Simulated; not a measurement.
Results of a calculation; reference values are marked as such.
All-electron atom: the rhodium ion Rh4+ in [Ar] 3d10 4s2 4p4 4d5 4f2 (not the ground configuration).

Code: a radial shooting solver on a logarithmic mesh with Libxc functionals. Model: scalar-relativistic Kohn-Sham, revPBE, spin-polarised, spherical densities, point nucleus; open shells are filled with parallel spins first (spin-orbit coupling, left out, can overturn this in heavy ions).

Energy parts (eV):
part                       energy
total                 -129922.654
kinetic                134569.638
electron-nucleus      -310846.853
Hartree                 50074.799
exchange-correlation    -3720.237

Orbitals (lengths in bohr, moments of r in powers of bohr; r(max) is where P^2 peaks; r(90%) holds 90 % of the orbital's charge):
| orbital | occ. | eigenvalue (eV) | <r^4> | r(90%) | <r^2> | r(max) |
|---|---|---|---|---|---|---|
| 1s up | 1 | -23115.40 | 5.364e-06 | 0.0585 | 0.001438 | 0.02117 |
| 1s down | 1 | -23114.96 | 5.364e-06 | 0.0585 | 0.001438 | 0.02117 |
| 2s up | 1 | -3414.255 | 0.0009685 | 0.219 | 0.02373 | 0.1198 |
| 2s down | 1 | -3412.891 | 0.0009679 | 0.219 | 0.02373 | 0.1198 |
| 2p up | 3 | -3067.382 | 0.0006939 | 0.201 | 0.01869 | 0.09575 |
| 2p down | 3 | -3066.122 | 0.0006934 | 0.201 | 0.01868 | 0.09575 |
| 3s up | 1 | -668.5754 | 0.04670 | 0.575 | 0.1742 | 0.3511 |
| 3s down | 1 | -667.5153 | 0.04641 | 0.574 | 0.1739 | 0.3513 |
| 3p up | 3 | -554.5725 | 0.05046 | 0.588 | 0.1767 | 0.3443 |
| 3p down | 3 | -553.3501 | 0.04999 | 0.586 | 0.1762 | 0.3445 |
| 3d up | 5 | -372.6044 | 0.05035 | 0.587 | 0.1631 | 0.2909 |
| 3d down | 5 | -370.9772 | 0.04947 | 0.585 | 0.1623 | 0.2912 |
| 4s up | 1 | -150.5105 | 1.529 | 1.37 | 1.022 | 0.8720 |
| 4s down | 1 | -141.7865 | 1.526 | 1.37 | 1.016 | 0.8660 |
| 4p up | 3 | -116.9945 | 2.158 | 1.50 | 1.197 | 0.9260 |
| 4p down | 1 | -108.1075 | 2.202 | 1.50 | 1.200 | 0.9202 |
| 4d up | 5 | -67.2479 | 4.897 | 1.84 | 1.732 | 1.052 |
| 4d down | 0 | -58.7081 | 5.552 | 1.91 | 1.819 | 1.051 |
| 4f up | 2 | -24.0860 | 58.92 | 3.47 | 5.604 | 1.678 |

The highest occupied level is 4f up at -24.086 eV. The configuration is held as typed, so some empty levels lie below it. Summed over all electrons, <r^2> = 29.89 bohr^2, which gives a Langevin (diamagnetic) susceptibility term of -23.7 x 10^-6 cm^3/mol. The density falls to 0.001 e/bohr^3 at r = 3.80 bohr. Spin moment in Bohr magnetons: 9.

The calculation behind this needed 0.23 s of wall time on one thread (processor not recorded).
